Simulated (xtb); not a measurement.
xtb input (GFN-FF):

```bash
xtb mol.xyz --gfnff --opt tight --chrg 0 --uhf 0
```
mol.xyz:
```
15

C     -1.44684461     2.40660888     0.53220330
C     -1.09095556     0.98759314     0.08017367
C     -1.94029311    -0.04659591     0.81887332
C      0.40422723     0.75382883     0.27654279
Se     0.96493111    -1.01505375    -0.43621473
H     -2.50608496     2.61130928     0.36553196
H     -1.24639635     2.53667984     1.59897375
H     -0.86923384     3.15587540    -0.01253434
H     -1.30380044     0.90714825    -0.99080477
H     -1.73294886    -0.01988208     1.89200240
H     -1.74509287    -1.06139455     0.46855877
H     -3.00352599     0.15431654     0.67706342
H      0.66461656     0.78844857     1.33415204
H      0.98315380     1.50484941    -0.25621475
H      2.39485170    -0.67413295    -0.49218614
```

Output:

```
           -------------------------------------------------
          |                Calculation Setup                |
           -------------------------------------------------

          ==================== Thresholds ====================
          CN  :   150.00000
          rep :   500.00000
          disp:  2500.00000
          HB1 :   250.00000
          HB2 :   450.00000

          Pauling EN used:
          Z : 1  EN :  2.20
          Z : 6  EN :  2.55
          Z :34  EN :  2.55
          electric field strengths (au): 0.000

           -------------------------------------------------
          |           Force Field Initialization            |
           -------------------------------------------------

          distances ...
          ----------------------------------------
          generating topology and atomic info file ...
          pair mat ...
          computing topology distances matrix with Floyd-Warshall algo ...
          making topology EEQ charges ...
          #fragments for EEQ constrain: 1
          ----------------------------------------
          generating topology and atomic info file ...
          pair mat ...
          computing topology distances matrix with Floyd-Warshall algo ...
          making topology EEQ charges ...
          #fragments for EEQ constrain: 1
          rings ...
          # BATM   120
          # H in HB   1

  atom   neighbors  erfCN metchar sp-hybrid imet pi  qest     coordinates
    1  C       4    3.49   0.00         3    0    0  -0.057   -2.734140    4.547832    1.005718
    2  C       4    3.50   0.00         3    0    0  -0.018   -2.061607    1.866281    0.151506
    3  C       4    3.49   0.00         3    0    0  -0.057   -3.666623   -0.088054    1.547446
    4  C       4    3.48   0.00         3    0    0  -0.020    0.763879    1.424530    0.522590
    5  Se      2    1.92   0.00         3    0    0  -0.156    1.823456   -1.918174   -0.824326
    6  H       1    0.97   0.00         0    0    0   0.028   -4.735814    4.934659    0.690755
    7  H       1    0.97   0.00         0    0    0   0.028   -2.355348    4.793630    3.021622
    8  H       1    0.97   0.00         0    0    0   0.028   -1.642614    5.963740   -0.023686
    9  H       1    0.97   0.00         0    0    0   0.026   -2.463826    1.714262   -1.872350
   10  H       1    0.97   0.00         0    0    0   0.028   -3.274799   -0.037572    3.575366
   11  H       1    0.97   0.00         0    0    0   0.028   -3.297748   -2.005745    0.885448
   12  H       1    0.97   0.00         0    0    0   0.028   -5.675842    0.291616    1.279464
   13  H       1    0.97   0.00         0    0    0   0.030    1.255943    1.489952    2.521182
   14  H       1    0.97   0.00         0    0    0   0.030    1.857891    2.843753   -0.484176
   15  H       1    0.97   0.00         0    0    0   0.054    4.525614   -1.273927   -0.930097

          #atoms :   15
          #bonds :   14
          #angl  :   25
          #tors  :   32
          #nmol  :   1
[...]
C1-C2=1.5315         C1-H6=1.0911         C1-H7=1.0904         C1-H8=1.0911         C2-C1=1.5315         C2-C3=1.5278
C2-C4=1.5309         C2-H9=1.1051         C3-C2=1.5278         C3-H10=1.0903        C3-H11=1.0909        C3-H12=1.0912
C4-C2=1.5309         C4-Se5=1.9309        C4-H13=1.0919        C4-H14=1.0927        Se5-C4=1.9309        Se5-H15=1.4498
H6-C1=1.0911         H7-C1=1.0904         H8-C1=1.0911         H9-C2=1.1051         H10-C3=1.0903        H11-C3=1.0909
H12-C3=1.0912        H13-C4=1.0919        H14-C4=1.0927        H15-Se5=1.4498
 C  H  Rav=1.0927 sigma=0.0044  Rmin=1.0903  Rmax=1.1051     9
 C  C  Rav=1.5301 sigma=0.0016  Rmin=1.5278  Rmax=1.5315     3
 Se H  Rav=1.4498 sigma=0.0000  Rmin=1.4498  Rmax=1.4498     1
 Se C  Rav=1.9309 sigma=0.0000  Rmin=1.9309  Rmax=1.9309     1

 selected bond angles (degree)
 --------------------
H6-C1-C2=111.49                H7-C1-C2=110.63                H7-C1-H6=107.54                H8-C1-C2=111.55
H8-C1-H6=107.90                H8-C1-H7=107.54                C3-C2-C1=111.03                C4-C2-C1=111.12
C4-C2-C3=111.03                H9-C2-C1=108.34                H9-C2-C3=108.07                H9-C2-C4=107.09
H10-C3-C2=110.64               H11-C3-C2=111.50               H11-C3-H10=107.46              H12-C3-C2=111.56
H12-C3-H10=107.58              H12-C3-H11=107.92              Se5-C4-C2=113.12               H13-C4-C2=109.69
H13-C4-Se5=108.45              H14-C4-C2=110.33               H14-C4-Se5=108.20              H14-C4-H13=106.84
H15-Se5-C4= 93.42

 selected dihedral angles (degree)
 ---------------------------------
C3-C2-C1-H6=302.38            C3-C2-C1-H7= 62.00            C3-C2-C1-H8=181.66            C4-C2-C1-H6=178.28
C4-C2-C1-H7=297.90            C4-C2-C1-H8= 57.57            H9-C2-C1-H6= 60.90            H9-C2-C1-H7=180.52
H9-C2-C1-H8=300.19            H10-C3-C2-C1=298.11           H10-C3-C2-C4= 62.26           H10-C3-C2-H9=179.43
H11-C3-C2-C1=178.58           H11-C3-C2-C4=302.72           H11-C3-C2-H9= 59.89           H12-C3-C2-C1= 57.84
H12-C3-C2-C4=181.98           H12-C3-C2-H9=299.15           Se5-C4-C2-C1=186.05           Se5-C4-C2-C3= 61.96
Se5-C4-C2-H9=304.19           H13-C4-C2-C1= 64.84           H13-C4-C2-C3=300.74           H13-C4-C2-H9=182.98
H14-C4-C2-C1=307.41           H14-C4-C2-C3=183.32           H14-C4-C2-H9= 65.55           H15-Se5-C4-C2=180.38
H15-Se5-C4-H13=302.29         H15-Se5-C4-H14= 57.83
           -------------------------------------------------
          |                Final Singlepoint                |
           -------------------------------------------------
         :::::::::::::::::::::::::::::::::::::::::::::::::::::
         ::                     SUMMARY                     ::
         :::::::::::::::::::::::::::::::::::::::::::::::::::::
         :: total energy              -1.987206049399 Eh    ::
         :: gradient norm              0.000148630899 Eh/a0 ::
         ::.................................................::
         :: bond energy               -2.082842481688 Eh    ::
         :: angle energy               0.001528330034 Eh    ::
         :: torsion energy            -0.000530759032 Eh    ::
         :: repulsion energy           0.112320026089 Eh    ::
         :: electrostat energy        -0.008569083547 Eh    ::
         :: dispersion energy         -0.008253050213 Eh    ::
         :: HB energy                  0.000000000000 Eh    ::
         :: XB energy                  0.000000000000 Eh    ::
         :: bonded atm energy         -0.000859031044 Eh    ::
         :: external energy            0.000000000000 Eh    ::
         :: add. restraining           0.000000000000 Eh    ::
         :: total charge              -0.000000000000 e     ::
         :::::::::::::::::::::::::::::::::::::::::::::::::::::
Note: The following floating-point exceptions are signalling: IEEE_UNDERFLOW_FLAG IEEE_DENORMAL
normal termination of xtb

           -------------------------------------------------
          |                Property Printout                |
           -------------------------------------------------

molecular dipole:
                 x           y           z       tot (Debye)
 q only:       -0.251       0.461       0.299       1.537
           -------------------------------------------------
          |                Geometry Summary                 |
           -------------------------------------------------

      molecular mass/u    :      137.0817397
   center of mass at/Å    :        0.1255652      -0.1141266      -0.1476798
  moments of inertia/u·Å² :        0.6793285E+02   0.3606291E+03   0.4062244E+03
rotational constants/cm⁻¹ :        0.2481514E+00   0.4674506E-01   0.4149833E-01

 * 14 selected distances

     #   Z          #   Z                                           value/Å
     1   6 C        2   6 C                                       1.5315133
     2   6 C        3   6 C                                       1.5278036
     2   6 C        4   6 C                                       1.5309128
     4   6 C        5  34 Se                                      1.9308720 (max)
     1   6 C        6   1 H                                       1.0910709
     1   6 C        7   1 H                                       1.0903615
     1   6 C        8   1 H                                       1.0910621
     2   6 C        9   1 H                                       1.1051455
     3   6 C       10   1 H                                       1.0903384 (min)
     3   6 C       11   1 H                                       1.0908633
     3   6 C       12   1 H                                       1.0912165
     4   6 C       13   1 H                                       1.0918756
     4   6 C       14   1 H                                       1.0926767
     5  34 Se      15   1 H                                       1.4498160

 * 4 distinct bonds (by element types)

   Z      Z             #   av. dist./Å        max./Å        min./Å
   1 H    6 C           9     1.0927345     1.1051455     1.0903384
   6 C    6 C           3     1.5300766     1.5315133     1.5278036
   1 H   34 Se          1     1.4498160     1.4498160     1.4498160
   6 C   34 Se          1     1.9308720     1.9308720     1.9308720

optimized geometry written to: xtbopt.xyz

           -------------------------------------------------
          | TOTAL ENERGY               -1.987206049399 Eh   |
          | GRADIENT NORM               0.000148630899 Eh/α |
           -------------------------------------------------
########################################################################
[WARNING] Runtime exception occurred
-1- gfnff_setup: Could not read topology file.
########################################################################

------------------------------------------------------------------------
------------------------------------------------------------------------
 total:
 SCF:
 ANC optimizer:
```
